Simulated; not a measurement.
Reactions of C4H10F3NSi (`CC(C)(C)N[Si](F)(F)F`).

Program: an electronic-structure code. Geometries: PBE0-D4/def2-TZVP. ΔE: electronic, gas phase. CCSD(T)/CBS is the MP2 limit (def2-TZVPP, def2-QZVPP) plus CCSD(T) − MP2 in def2-TZVPP, frozen cores. This one scheme is used for every species. DFT in def2-TZVPP. Elements past krypton have def2 core potentials. For Br, In outer-core shells are correlated without core-valence functions, which leaves a few kJ/mol of doubt a bond. Scalar relativity is left out up to krypton. One conformer a species, not always the lowest.

```
                                                                                  reaction  PBE0-D4 (kJ/mol)  PBE-D4 (kJ/mol)  RPA@PBE/def2-TZVPP (kJ/mol)
                    `CC(C)(C)N[Si](F)(F)F` + H–F → silicon tetrafluoride + tert-butylamine               -61              -61                          -71
         `CC(C)(C)N[Si](F)(F)F` + `O[SiH](O)O` → `O[SiH](O)O[Si](F)(F)F` + tert-butylamine               -51              -47                          -58
                           `CC(C)(C)N[Si](F)(F)F` + H₂O → `O[Si](F)(F)F` + tert-butylamine               -31              -31                          -37
                              `CC(C)(C)N[Si](F)(F)F` + H₂ → `F[SiH](F)F` + tert-butylamine                56               54                           50
`CC(C)(C)N[Si](F)(F)F` + `[NH2][In]([F])[F]` → `CC(C)(C)[NH][In]([F])[F]` + `N[Si](F)(F)F`                 0               -2                           -4
                              `CC(C)(C)N[Si](F)(F)F` + HBr → `CC(C)(C)Br` + `N[Si](F)(F)F`               -19              -22                          -18
         `CC(C)(C)N[Si](F)(F)F` + `N[SiH](O)O` → `O[SiH](O)N[Si](F)(F)F` + tert-butylamine                -9               -9                          -12
```

**Question.** Give the CCSD(T)/CBS values in the same order. (Best estimate.)

**Answer.** The program gave: -67, -57, -35, 56, -8, -25, -10 kJ/mol.

Largest T1 diagnostic: 0.016, for `[NH2][In]([F])[F]`.

Wall times of runs on species here (2 to 19 atoms): PBE-D4/def2-TZVPP single point (17 runs), 0.1 to 13 s each on 2 to 5 threads, plus one NVIDIA H100 GPU for 5 of the runs; PBE0-D4/def2-TZVP vibrational analysis (15 runs), 0.15 s to 5.1 min each on 2 to 4 threads, plus one NVIDIA H100 GPU for 3 of the runs. They ran on AMD EPYC 7R13 or Arm Neoverse V2 (where recorded). Some hosts and some GPUs were shared, so the times are rough. The program was a development build.
